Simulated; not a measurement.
The numbers below are computed, except where a source is named.
Species: No91+. Configuration: [Ne] 3s0.5 3p0.5 (fractional occupations, a model configuration). Level of theory: scalar-relativistic Kohn-Sham, SCAN, spin-polarised, spherical densities, finite nucleus; open shells are filled with parallel spins first (spin-orbit coupling, left out, can overturn this in heavy ions); meta-GGA in the generalised Kohn-Sham scheme; Fermi nuclear charge, rms radius 5.9 fm (estimated from 0.836 A^(1/3) + 0.57 fm) (a radial shooting solver on a logarithmic mesh with Libxc functionals).

Normalised radial functions P(r) = r R(r), r in bohr:

```
   r/bohr * 3p up (the largest magnitude, 3.14, reaches the edge; | marks zero)
 0.000547                             *
0.0007532                             *
 0.001037                             *
 0.001429                             |*
 0.001967                             |*
 0.002709                             |*
 0.003701                             | *
 0.005097                             |   *
 0.007019                             |     *
 0.009666                             |       *
  0.01331                             |           *
  0.01833                             |              *
  0.02525                             |                *
  0.03449                             |              *
   0.0475                             |     *
  0.06541                    *        |
  0.09007      *                      |
    0.124  *                          |
   0.1708           *                 |
   0.2352                       *     |
   0.3214                            *|
```

3p up: eigenvalue -14110.2 eV, 1 radial node at r = 0.0550 bohr, <r> = 0.121 bohr, 90 % of the charge inside 0.180 bohr.

Timing: the calculation behind this took 0.11 s of wall time on one thread (processor not recorded).
